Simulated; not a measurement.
Ideal-gas functions of C3HN3Si, SMILES `N#C[SiH](C#N)C#N` at 400 K and 1 bar, from a frequency run at PBE0-D4/def2-TZVP.

Molar mass 107.15 g/mol, point group C3v (symmetry number 3), electronic degeneracy 1, moments of inertia 239.437, 239.726, 434.91 u Å². Harmonic wavenumbers (cm⁻¹, unscaled): 93, 93, 116, 257, 257, 260, 400, 400, 422, 572, 667, 667, 796, 796, 2316, 2346, 2346, 2348.

Use S(trans) = R[1.5 ln M + 2.5 ln T − 1.1517]; rotational temperatures θ = 24.2544 K / I; S(rot) = R[ln(√π/σ · √(T³/θAθBθC)) + 1.5]; for each mode x = 1.438777 ν̃/T, S = R[x/(eˣ − 1) − ln(1 − e⁻ˣ)] and H = RT x/(eˣ − 1); 1 cm⁻¹ = 0.0119627 kJ/mol; R = 8.31446 J/(mol·K).

**Question.** By hand: the entropy, in J/(mol·K).

**Answer.** Translation 173.3. Rotation: θ = 0.1013, 0.1012, 0.0558 K, giving 113.9. Vibration, mode by mode: 17.46, 17.46, 15.64, 9.26, 9.26, 9.17, 5.97, 5.97, 5.60, 3.64, 2.78, 2.78, 1.93, 1.93, 0.02, 0.02, 0.02, 0.02, in all 108.9. Electronic 0.0. Sum 396.1 J/(mol·K).

**Question.** By hand: H − E and G − E in kJ/mol, counted from the electronic energy.

**Answer.** Zero-point energy ½ × 15152 × 0.0119627 = 90.6; thermal vibration 22.5; translation, rotation and pV give 4 RT = 13.3. H − E = 126.4 kJ/mol, and G − E = 126.4 − 400 × 396.1/1000 = -32.0 kJ/mol.

Vibration gives 27 % of the entropy, 50.6 J/(mol·K) of it from the modes under 150 cm⁻¹: soft modes count most, and the harmonic formula is weakest for them.

Wall-clock times of runs on this molecule (8 atoms): PBE0-D4/def2-TZVP relaxation, 18 s; PBE0-D4/def2-TZVP vibrational analysis, 2.1 min. They ran on 4 threads of Arm Neoverse V1. The hosts were shared with other jobs. The program was a development build.
